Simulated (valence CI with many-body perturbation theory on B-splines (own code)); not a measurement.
# At LXXIX in brief

Level of theory: valence CI with perturbative core correlation (CI+MBPT): five valence electrons over a frozen Dirac-Fock core [He], radial functions for each j: 11 s, 11 p, 10 d, 8 f, 5 g, 2 h, with the one-electron correlation potential Σ1, the two-electron term Σ2, the three-electron term Σ3, Breit, model QED; selected CI, second order for the rest, scaled by the run's own slope (own B-spline code, finite nucleus).

The last digits are not significant, and no measured levels were compared; by estimate large intervals hold to a few tenths of a per cent, small ones and those within an open d or f shell to about a per cent. Among the levels kept, up to 7900 cm⁻¹ of a level comes from second order outside the variational space, and about a tenth of that is noise between levels of different J, which matters for small intervals.

Levels are named by their leading jj configuration (3d3/2^4 stands for four electrons in 3d with j = 3/2), which in mixed levels can hold well under half, so a name can repeat and another be missing.

Rates and lifetimes use the calculated energies. Strong lines usually hold to 10 to 20 %, long lifetimes can be off by a factor of two.

**Question.** What is the ground level?

**Answer.** (2s^2 2p1/2^2 2p3/2) J=3/2, composition 49 % 2s2.2p3 2P° + 28 % 2s2.2p3 2D° + 23 % 2s2.2p3 4S°, g = 1.294.

**Question.** How well does LS coupling describe the low levels?

**Answer.** Among the lowest 20 levels the leading LS term, summed over configurations, holds 63 % on average. For single configurations the figures are 63 % in LS and 100 % in jj coupling. Terms mix most in the J = 3/2 level at 921.4 Ry, where the leading one holds 36 %.

**Question.** Name the longest-lived excited levels whose lifetime is computed, and their main decay.

**Answer.** (2s^2 2p1/2 2p3/2^2) J=5/2 at 198.5 Ry lives 33.0 ps, mostly by M1 to (2s^2 2p1/2^2 2p3/2) J=3/2; (2s^2 2p1/2 2p3/2^2) J=1/2 at 203.4 Ry lives 10.8 ps, mostly by M1 to (2s^2 2p1/2^2 2p3/2) J=3/2; (2s^2 2p1/2 2p3/2^2) J=3/2 at 196.8 Ry lives 5.81 ps, mostly by M1 to (2s^2 2p1/2^2 2p3/2) J=3/2.

**Question.** Among levels below 1391.3 Ry, which E1 lines absorb most strongly from the ground level?

**Answer.** to (2s^2 2p1/2^2 3d5/2) J=5/2 at 0.09649 nm, f = 0.547; to (2s^2 2p1/2 2p3/2 3d3/2) J=5/2 at 0.08060 nm, f = 0.489; to (2s^2 2p1/2 2p3/2 3d3/2) J=3/2 at 0.08057 nm, f = 0.292.

**Question.** What is the ionisation energy?

**Answer.** 22425 eV; NIST lists 22420 ± 120 eV (theoretical).

Timing: the calculation behind this needed 1.9 min on one thread of Arm Neoverse V2. The host was shared, so the time is rough.
